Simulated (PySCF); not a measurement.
CH10N2Si3, SMILES C1[SiH2][Si@@]([SiH3])(N)N1. Heavy atoms are numbered as in [NH2:1][Si@@:2]1([SiH3:3])[NH:4][CH2:5][SiH2:6]1. Hydrogens are named by the atom that carries them.

Geometry optimised at PBE0-D3(BJ)/def2-SVP. The structure was generated by enumeration; whether it is a known compound was not checked. The values are those of a single conformer.

The numbers are results of PBE/def2-TZVP (PySCF), not measurements.

ESP charges are fitted to the potential on shells at 1.4 to 2.0 van der Waals radii. Atomic charges (e), one atom of each kind:

| atom | Mulliken | IAO | meta-Löwdin | ESP fit | Löwdin |
|---|---|---|---|---|---|
| N1 (NH2) | -0.56 | -0.83 | -0.71 | -1.01 | -0.23 |
| Si2 | 0.39 | 0.74 | 0.62 | 0.52 | -0.11 |
| Si3 (SiH3) | -0.05 | 0.18 | 0.10 | -0.06 | 0.10 |
| N4 (NH) | -0.35 | ? | -0.55 | -0.42 | -0.06 |
| C5 (CH2) | -0.18 | -0.41 | -0.32 | -0.11 | -0.44 |
| Si6 (SiH2) | 0.00 | ? | 0.26 | 0.00 | 0.20 |
| H on N1 | 0.23 | ? | 0.24 | 0.40 | 0.16 |
| H on Si3 | -0.02 | -0.09 | -0.06 | -0.02 | -0.03 |
| H on N4 | 0.19 | ? | 0.22 | 0.26 | 0.15 |
| H on C5 | 0.10 | 0.14 | 0.11 | 0.08 | 0.12 |
| H on Si6 | -0.02 | ? | -0.07 | -0.03 | -0.03 |

Task: Some entries are withheld; supply them. (An estimate is asked for; the answer gives what the named calculation found.)

Result: 
- N4 (NH), IAO: -0.65
- Si6 (SiH2), IAO: 0.35
- H on N1, IAO: 0.27
- H on N4, IAO: 0.25
- H on Si6, IAO: -0.09

Task: Give the Mayer and Wiberg (Löwdin basis) orders of the bonds. (The exact figures need the calculation; the answer reports its results.)

Result: 
| bond | Mayer | Wiberg |
|---|---|---|
| N1–Si2 | 1.18 | 1.56 |
| Si2–Si3 | 0.89 | 1.08 |
| Si2–N4 | 1.18 | 1.37 |
| N4–C5 | 1.00 | 1.36 |
| Si2–Si6 | 0.88 | 0.98 |
| C5–Si6 | 0.94 | 1.11 |
